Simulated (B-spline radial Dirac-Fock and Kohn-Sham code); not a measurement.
**Cross section and asymmetry of the 5s subshell of Ra²⁺**

System: Ra²⁺, configuration 1s2 2s2 2p6 3s2 3p6 3d10 4s2 4p6 4d10 4f14 5s2 5p6 5d10 6s2 6p6. The computed 5s threshold is 278.2 eV; without correlation, outer thresholds are uncertain by 1 to 2 eV.

Input of the calculation (task.json; shells as n, l, electrons):

```json
{"items": [{
  "Z": 88,
  "q": 2,
  "cfg": [[1, 0, 2], [2, 0, 2], [2, 1, 6], [3, 0, 2], [3, 1, 6], [3, 2, 10], [4, 0, 2], [4, 1, 6], [4, 2, 10], [4, 3, 14], [5, 0, 2], [5, 1, 6], [5, 2, 10], [6, 0, 2], [6, 1, 6]],
  "A": 226,
  "rrms": 5.7211,
  "do": ["binding", "quiet", "photo", "scan"],
  "hv": [100, 120.0, 150, 400, 708.0, 800, 919.0, 1080.0, 1253.6, 2984.4, 3690.0, 53900.0, 67200.0, 100000, 150000, 182000.0]
}]}
```

Run with: `python xray_run.py task.json out`

Model: independent-particle photoionisation in a Dirac-Hartree-Slater potential with a Latter tail, all multipoles, thresholds from Dirac-Fock ΔSCF. Program: a B-spline atomic structure program. Interchannel coupling and autoionising resonances are not included, so magnitudes near threshold are approximate.

| kinetic energy (eV) | σ (Mb) | β |
| --- | --- | --- |
| 1.5 | 0.0570 | 0.54 |
| 1.9 | 0.0571 | 0.54 |
| 2.3 | 0.0571 | 0.55 |
| 2.9 | 0.0572 | 0.55 |
| 3.7 | 0.0572 | 0.56 |
| 4.6 | 0.0573 | 0.57 |
| 5.7 | 0.0573 | 0.58 |
| 7.2 | 0.0574 | 0.59 |
| 9.0 | 0.0574 | 0.61 |
| 11.2 | 0.0575 | 0.63 |
| 14.0 | 0.0576 | 0.65 |
| 17.5 | 0.0571 | 0.68 |
| 21.9 | 0.0559 | 0.70 |
| 27.4 | 0.0558 | 0.74 |
| 34.2 | 0.0553 | 0.80 |
| 42.8 | 0.0544 | 0.86 |
| 53.5 | 0.0531 | 0.92 |
| 66.9 | 0.0514 | 0.99 |
| 83.7 | 0.0496 | 1.06 |
| 104.7 | 0.0477 | 1.13 |
| 130.9 | 0.0454 | 1.20 |
| 163.6 | 0.0425 | 1.28 |
| 204.6 | 0.0392 | 1.36 |
| 255.8 | 0.0356 | 1.43 |
| 319.9 | 0.0316 | 1.49 |
| 400.0 | 0.0273 | 1.55 |

The cross section shows no minimum in this range. Its largest value, 0.0576 Mb, lies 14 eV above threshold. β ranges from 0.54 (at 1.5 eV) to 1.55.
